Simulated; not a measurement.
Series SnEt3X: PBE0-D4/def2-SVP single points on relaxed structures, gas phase. Core potentials for Sn, no spin–orbit coupling. Binding counts from free atoms in the multiplicity of their measured ground term, without zero-point energy. The structures are stationary points that may keep the symmetry of their start.

**Question.** Estimate the order by LUMO (eV), lowest first.
A. SnEt3(NHMe) (C7H19NSn) (singlet)
B. SnEt3F (C6H15FSn) (singlet)

**Answer.** B (0.60), A (0.89).

In full:

```tsv
species	atoms	state	geometry	HOMO (eV)	LUMO (eV)	gap (eV)	binding per atom (eV)	point group (within 0.1 Å)
SnEt3F (C6H15FSn)	23	singlet	PBE0-D4/def2-SVP	-7.37	0.60	7.97	3.96	C3
SnEt3(NHMe) (C7H19NSn)	28	singlet	r2SCAN-D4/def2-SVP	-5.81	0.89	6.70	3.91	–
SnEt3(NMe2) (C8H21NSn)	31	singlet	r2SCAN-D4/def2-SVP	-5.44	0.86	6.30	3.95	–
```

The gap (eV) runs from 6.30 (SnEt3(NMe2)) to 7.97 (SnEt3F).

Time and hardware: 9 of the runs behind this took 2.3 to 99 s of wall time each (median 14 s), on 2 to 4 threads of various AMD EPYC, Arm Neoverse and Intel Xeon processors, plus one NVIDIA H100 GPU for 3 of the runs. Shared hosts and GPUs; development build.
